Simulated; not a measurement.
The einsteinium ion Es2+ inside a hard spherical wall (all orbitals vanish at R), configuration held at [Rn] 5f11 and not refilled when levels cross. All-electron calculation, scalar-relativistic Kohn-Sham, PBE, spin-polarised, spherical densities, point nucleus; open shells are filled with parallel spins first (spin-orbit coupling, left out, can overturn this in heavy ions). Program: a radial shooting solver on a logarithmic mesh with Libxc functionals. Eigenvalues in eV for spin up, with the zero of energy where the potential of the charges vanishes at infinity; a dash marks a level that is unbound or too diffuse for the functional's potential to be trusted. A positive occupied level is held by the wall or, in an anion where self-interaction has pushed it up, behind a barrier. The pressure on the wall is -dE/dV.

| R (bohr) | E (hartree) | kinetic (hartree) | e(5d) | e(6s) | e(6p) | e(5f) | e(7s, empty) | e(6d, empty) | pressure (GPa) |
|---|---|---|---|---|---|---|---|---|---|
| free | -33830.3698 | 41331.811 | -146.74 | -73.488 | -39.557 | -19.796 | -15.687 | -13.267 | 0 |
| 20 | -33830.3698 | 41331.811 | -146.74 | -73.488 | -39.557 | -19.796 | -15.687 | -13.267 | < 0.0001 |
| 10 | -33830.3698 | 41331.811 | -146.74 | -73.488 | -39.557 | -19.796 | -15.687 | -13.267 | < 0.0001 |
| 8 | -33830.3698 | 41331.811 | -146.74 | -73.487 | -39.556 | -19.795 | -15.666 | -13.256 | 0.000746 |
| 7 | -33830.3697 | 41331.812 | -146.74 | -73.482 | -39.552 | -19.790 | -15.586 | -13.216 | 0.00798 |
| 4 | -33830.3055 | 41332.346 | -145.30 | -72.325 | -38.477 | -18.480 | -8.450 | -9.911 | 22.7 |
| 3.5 | -33830.1515 | 41333.454 | -143.28 | -70.721 | -36.826 | -16.618 | -0.898 | -6.361 | 103 |
| 2.5 | -33827.5506 | 41348.039 | -127.09 | -57.497 | -20.641 | -1.341 | 55.431 | 20.898 | 2810 |
| 2 | -33819.0983 | 41387.230 | -100.30 | -30.327 | 15.697 | 25.990 | 159.35 | 74.132 | 19100 |
| 1.5 | -33776.7180 | 41558.019 | -29.047 | 75.102 | 154.07 | 107.20 | 480.15 | 252.02 | 189000 |

Time and hardware: 10 timed runs behind this needed 0.27 to 0.43 s of wall time each (median 0.4 s), on one thread (processor not recorded).
